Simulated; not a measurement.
Question: Mt, 109 electrons, occupied as [Rn] 5f14 6d7 7s2 (a chosen configuration; the ground configuration is not known). Method: scalar-relativistic Kohn-Sham, r2SCAN, spin-unpolarised, spherical densities, finite nucleus; meta-GGA in the generalised Kohn-Sham scheme; Fermi nuclear charge, rms radius 6.02 fm (estimated from 0.836 A^(1/3) + 0.57 fm); computed with a radial shooting solver on a logarithmic mesh with Libxc functionals. Some entries of the table are withheld. Estimate them.

orbital,occ.,eigenvalue (eV),<r> (bohr)
1s,2,(1),0.01033
2s,2,-35923.48,0.04334
2p,6,-27510.33,0.04306
3s,2,-9568.242,0.1128
3p,6,-7308.904,0.1216
3d,10,-5851.389,0.1120
4s,2,-2694.553,0.2409
4p,6,-1961.177,0.2679
4d,10,-1403.616,0.2768
4f,14,-874.8068,0.2640
5s,2,-675.7376,(2)
5p,6,-435.7613,0.5516
5d,10,(3),0.6253
6s,2,(4),1.003
6p,6,-51.8915,1.263
5f,14,-50.8691,0.7749
7s,2,-8.3606,(5)
6d,7,-6.0557,1.976

Answer: 
(1) 1s eigenvalue (eV): -178650.1
(2) 5s <r> (bohr): 0.4802
(3) 5d eigenvalue (eV): -235.3943
(4) 6s eigenvalue (eV): -113.7521
(5) 7s <r> (bohr): 2.678

Timing: the calculation behind this needed 5.5 s of wall time on one thread (processor not recorded).
